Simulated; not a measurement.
## CH2NOSn (SMILES O=C=[N][SnH2]): the energy, rung by rung

The species is CH2NOSn (6 atoms), meant as a doublet with charge 0. As SMILES, `O=C=[N][SnH2]`. The shape was relaxed beforehand at PBE0/def2-SVP.

```xyz
6

O     1.6970   -2.1138    1.2060
C     1.0782   -1.2369    0.7351
N     0.4807   -0.3060    0.2632
Sn   -1.1165    0.5600   -0.6665
H    -0.4221    1.3049   -2.0634
H    -1.6752    1.7278    0.4794
```

Each level gives the dissociation energy of the Sn4–N3 bond into singlet SnH2 and doublet NCO (shapes relaxed at PBE0/def2-SVP, no zero-point term) (eV). The values are calculated.

| level | kind | program | value (eV) | less CCSD(T)/def2-SVP | CPU time (all runs) |
| --- | --- | --- | --- | --- | --- |
| UBLYP/def2-SVP (core potential) | GGA | unnamed code | 2.52 | -0.24 | 4.2 s |
| UB3LYP/def2-SVP (core potential) | global hybrid | unnamed code | 2.64 | -0.12 | 5.7 s |
| UPBE0-D4/def2-SVP (core potential) | global hybrid | unnamed code | 2.97 | +0.21 | 5.6 s |
| U-wB97M-V/def2-SVP (core potential) | range-separated hybrid | unnamed code | 2.93 | +0.17 | 23 s |
| UB2PLYP/def2-SVP (core potential) | double hybrid | unnamed code | 2.85 | +0.09 | 7.3 s |
| RPA@PBE/def2-SVP (core potential) | RPA | unnamed code | 2.39 | -0.37 | 9.5 s |
| UMP2/def2-SVP (core potential) | perturbation theory | unnamed code | 3.45 | +0.69 | 2.8 s |
| UCCSD(T)/def2-SVP (core potential) | coupled cluster or CI | unnamed code | 2.76 | 0.00 | 29 s |

Differences are taken from UCCSD(T)/def2-SVP (core potential) for orientation; it has basis-set and higher-order errors of its own. Spin-orbit coupling, which can split open shells on such heavy atoms by tenths of an eV, is left out. The values span 2.39 to 3.45 eV. A fragment with an even electron count was run as a singlet and may have a lower triplet. Measured bond enthalpies also hold zero-point and thermal terms, a few tenths of an eV less. In the correlated wave-function rows the outer d shell of Sn is correlated, in sets not made for it. In so small a basis fixed costs decide the times, and correlated methods can beat functionals. CPU times are rough (shared hosts, several kinds of processor and program).

Hardware used for the timed runs behind this: one thread of Arm Neoverse V1. The machines were shared, and the program was a development build.
